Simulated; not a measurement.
`[CH3][AlH][SnH3]` + `OCF` → `FC[O][SnH3]` + `[CH3][AlH2]`  (cleavage of the Sn–Al bond)

Gas-phase electronic energies from the program, PBE0-D4/def2-TZVP geometries. CCSD(T)/CBS adds triple-zeta CCSD(T) − MP2 to the extrapolated MP2 energy (def2 sets, frozen cores). This one scheme is used for every species. Functionals use def2-TZVPP. Elements past krypton have def2 core potentials. For Sn outer-core shells are correlated without core-valence functions, which leaves a few kJ/mol of doubt a bond. One conformer a species, not always the lowest.

Task: Is it downhill or uphill in electronic energy at CCSD(T)/CBS, and by how much? (Estimate.)

Result: The calculation gave: Uphill: ΔE = +24.0 kJ/mol.

Task: What do these levels give: PBE0-D4, r2SCANh-D4, revPBE, HF/def2-QZVPP, MP2/CBS(def2), CCSD/CBS(def2)? (An estimate is asked.)

Result: The calculation gave: PBE0-D4 38.3, r2SCANh-D4 28.1, revPBE 36.8, HF/def2-QZVPP 12.8, MP2/CBS(def2) 22.5, CCSD/CBS(def2) 24.7 kJ/mol.

Largest T1 diagnostic among the species: 0.013.

Leaving LDA and LC-ωPBE aside and taking each functional with its dispersion term where it has one, the values, not all of them listed here, spread over 35.5 kJ/mol, from B97M-V to HSE06-D4. LDA lies +5.6 kJ/mol from PBE without D4. In def2-TZVPP, CCSD(T) changes the Hartree–Fock value by +9.3 kJ/mol (the triples alone add −0.7 kJ/mol) and MP2 changes it by +7.9 kJ/mol. At CCSD(T), def2-SVP lies −5.6 kJ/mol from the extrapolated value and def2-TZVPP +0.7 kJ/mol.

Wall-clock times of runs on species here (6 to 10 atoms): HSE06-D4/def2-TZVPP single point (2 runs), 1 to 1.6 s each on 2 threads; LC-wPBE/def2-TZVPP single point (2 runs), 2 to 3.4 s each on 2 to 4 threads; PBE0-D4/def2-TZVP relaxation (4 runs), 4.3 to 42 s each on 2 to 4 threads; CCSD(T)/def2-QZVPP single point, 6.2 min on 2 threads. They ran on Arm Neoverse V2 or Intel Xeon Platinum 8488C (where recorded). Some hosts were shared, so the times are rough. The program was a development build.
